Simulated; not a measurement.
A set of 12 reactions (silylene extrusion), with CCSD(T)/CBS values in kJ/mol:

```
                                                    reaction     ΔE
                            `C[SiH](S)CF` → `FCS` + `C[SiH]`  324.7
                 `F[SiH2]O[SiH](F)F` → `F[Si]F` + `O[SiH2]F`  282.4
         `O[SiH](O)[SiH2][SiH3]` → `O[Si]O` + `[SiH3][SiH3]`  127.0
      `CO[Si@H](Cl)[Si@H](O)Cl` → `CO[SiH](O)Cl` + `[SiH]Cl`  172.5
                          `F[Si](F)(Cl)Br` → `Cl[Si]Br` + F₂  975.2
                   `C[SiH2][SiH2]Br` → `C[SiH3]` + `[SiH]Br`  194.5
                            `C[SiH2]BCl` → `CBCl` + `[SiH2]`  203.2
             `C=C[SiH2]S[SiH](F)F` → `F[Si]F` + `C=C[SiH2]S`  216.0
                          `CC[SiH2][SeH]` → H₂Se + `CC[SiH]`  303.9
`[CH3][GeH2][C]#C[SiH](C)F` → `[CH3][GeH2][C]#CF` + `C[SiH]`  558.5
                     `N[SiH](O)[SbH2]` → `N[Si]O` + `[SbH3]`  162.6
                          `CS[SiH](F)Cl` → `F[Si]Cl` + CH₃SH  213.0
```

Gas-phase electronic energies from the program, PBE0-D4/def2-TZVP geometries. CBS: MP2 limit from def2 TZ/QZ plus the TZ coupled-cluster correction, frozen cores. This one scheme is used for every species. Functionals use def2-TZVPP. def2 core potentials past Kr. For Br, Ge, Sb, Se outer-core shells are correlated without core-valence functions, which leaves a few kJ/mol of doubt a bond. Scalar relativity is left out up to krypton. One conformer a species, not always the lowest.

Problem. Give the mean, mean absolute and largest difference (level minus CCSD(T)/CBS, kJ/mol) for: PBE-D4, r2SCAN-D4, ωB97X-V, ωB97M-V, B2PLYP, PBE, r2SCAN, PBE0, HF/def2-TZVPP, MP2/def2-TZVPP, SCS-MP2/def2-TZVPP, CCSD(T)/def2-TZVPP, MP2/def2-QZVPP, HF/CBS(def2). (An estimate is asked.)

Solution. The calculation gave: 
```tsv
level	mean	mean absolute	largest
PBE-D4	-12.5	16.8	-78.8
r2SCAN-D4	11.8	13.4	19.0
ωB97X-V	3.5	7.3	12.9
ωB97M-V	-13.1	13.1	-23.9
B2PLYP	-12.7	12.7	-18.7
PBE	-22.8	22.8	-85.3
r2SCAN	8.9	10.9	16.8
PBE0	-4.8	8.8	-32.7
HF/def2-TZVPP	-10.2	20.8	43.7
MP2/def2-TZVPP	11.7	11.7	31.3
SCS-MP2/def2-TZVPP	-0.9	3.4	-6.1
CCSD(T)/def2-TZVPP	-8.8	8.8	-18.2
MP2/def2-QZVPP	17.0	17.0	44.5
HF/CBS(def2)	-9.3	21.8	52.7
```

The largest T1 diagnostic in the set is 0.015, for `F[Si]F` (customary mark 0.02).

CCSD(T)/CBS is a level of theory with its own doubt, and the functionals carry their triple-zeta basis error, so these figures describe this set and don't rank the functionals.

Wall times of runs on species here (2 to 16 atoms): PBE-D4/def2-TZVPP single point (34 runs), 0.3 to 6.5 s each on 2 to 4 threads, plus one NVIDIA H100 GPU for 3 of the runs; B97M-V/def2-TZVPP single point (28 runs), 0.55 to 75 s each on 2 to 4 threads, plus one NVIDIA H100 GPU for one of the runs; PBE0-D4/def2-TZVP relaxation (34 runs), 1.3 to 93 s each on 2 to 4 threads, plus one NVIDIA H100 GPU for 4 of the runs; PBE0-D4/def2-TZVP vibrational analysis (28 runs), 0.9 s to 5.2 min each on 2 to 4 threads, plus one NVIDIA H100 GPU for one of the runs. They ran on various AMD EPYC, Arm Neoverse and Intel Xeon processors (where recorded). Some hosts and some GPUs were shared with other jobs. The program was a development build.
